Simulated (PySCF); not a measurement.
C4H14Ga2, singlet, at the geometry of the source list; WB97X/STO-3G in PySCF.

Starting point, a job that works:

Input for PySCF:
```python
from pyscf import gto, scf, dft

mol = gto.Mole()
mol.atom = '''
    Ga    1.40220000    0.01000000    0.01130000
    Ga   -1.41560000    0.01510000   -0.01860000
    H    -0.01080000    1.25940000   -0.00460000
    C     2.17890000   -0.00330000    1.88790000
    H     2.08550000   -0.99680000    2.33800000
    H     1.64900000    0.71030000    2.52730000
    H     3.23910000    0.26650000    1.88230000
    C     2.18010000   -0.00110000   -1.85930000
    H     2.59870000   -0.98350000   -2.10350000
    H     2.97740000    0.74120000   -1.97210000
    H     1.39360000    0.22480000   -2.58700000
    H    -0.01060000   -1.22040000   -0.02160000
    C    -2.15770000   -0.00350000    1.86600000
    H    -2.73730000   -0.91130000    2.06010000
    H    -2.80870000    0.85650000    2.05360000
    H    -1.32680000    0.03160000    2.57830000
    C    -2.19940000    0.00450000   -1.88880000
    H    -2.39890000   -1.02090000   -2.21870000
    H    -1.49800000    0.45930000   -2.59630000
    H    -3.14070000    0.56170000   -1.93430000
'''
mol.basis = 'sto-3g'
mol.verbose = 5
mol.build()

mf = dft.RKS(mol)
mf.xc = 'wb97x'
mf.kernel()
```

It converges to -3963.47905 Eh.

Edit:
```diff
 mol.basis = 'sto-3g'
+mol.max_memory = 4
 mol.build()
```

### Question
What does the program do after this edit?

### Answer
max_memory was typed in GB, but PySCF reads MB. The program accepts it and gives the same energy as the correct input, -3963.47905 Eh, so here the slip does no harm.

Edit:
```diff
 mf.xc = 'wb97x'
+mf.max_cycles = 200
+mf.conv_tol = 1e-2
 mf.kernel()
```

### Question
Predict the outcome of the edited job.

### Answer
mf.max_cycles is no attribute (max_cycle is), and conv_tol is loose. The run ends without an error, but with the wrong result: -3963.47847 Eh against -3963.47905 Eh for the correct input (0.366 kcal/mol).

Edit:
```diff
-    C    -2.15770000   -0.00350000    1.86600000
+C    -2.15770000   -0.00350000
```

### Question
Predict the outcome of the edited job.

### Answer
The z coordinate of atom 13 was lost. The program stops before any SCF cycle: `ValueError: Coordinates error in C    -2.15770000   -0.00350000`.
